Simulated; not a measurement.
Compare A (`C[Si](F)(F)Cl`) with its isomer B (`FC(F)([SiH3])Cl`).

Computed with an electronic-structure code on PBE0-D4/def2-TZVP structures; ΔE is electronic, products minus reactants. CBS: MP2 limit from def2 TZ/QZ plus the TZ coupled-cluster correction, frozen cores. Functionals use def2-TZVPP. B3LYP here is the variant with VWN-RPA as its local correlation; programs differ in this.

A:

```xyz
8

C     0.342   -0.953    0.032
Si   -0.330    0.747   -0.081
F    -0.213    1.305   -1.557
F    -1.868    0.773    0.290
Cl    0.625    2.047    1.150
H    -0.202   -1.618   -0.643
H     1.399   -0.965   -0.243
H     0.246   -1.335    1.050
```

B:

```xyz
8

F     0.721    1.265    1.247
C     0.111    0.111    0.914
F    -1.043    0.068    1.607
Si   -0.182   -0.028   -0.985
Cl    1.139   -1.237    1.470
H     1.146    0.033   -1.636
H    -0.855   -1.323   -1.228
H    -1.037    1.112   -1.389
```

Task: Which is lower in electronic energy at CCSD(T)/CBS, and by how much? (An estimate is asked.)

Result: The calculation gave: A, by 635.2 kJ/mol.

Task: Give E(B) − E(A) in kJ/mol with PBE-D4, B3LYP, B3LYP-D4, CCSD(T)/def2-TZVPP, CCSD/def2-TZVPP, ωB97M-V, r2SCAN-D4. (Best estimate.)

Result: the program gave: PBE-D4 582.4, B3LYP 610.6, B3LYP-D4 611.4, CCSD(T)/def2-TZVPP 625.2, CCSD/def2-TZVPP 632.1, ωB97M-V 618.8, r2SCAN-D4 617.6. None reverses the order clearly.

Largest T1 diagnostic: 0.012.

From PBE to PBE0 (25 % exact exchange), in def2-TZVPP and without D4, E(B) − E(A) moves by +24.3 kJ/mol.

Wall times of runs on species here (8 atoms): PBE-D4/def2-TZVPP single point (2 runs), 1.3 to 1.9 s each; B3LYP-D4/def2-TZVPP single point (2 runs), 2.5 to 4 s each; wB97M-V/def2-TZVPP single point (2 runs), 4.9 to 9.5 s each; CCSD(T)/def2-TZVPP single point (2 runs), 46 to 96 s each. They ran on 4 threads of Arm Neoverse V1 or Intel Xeon Platinum 8488C. The hosts were shared with other jobs. The program was a development build.
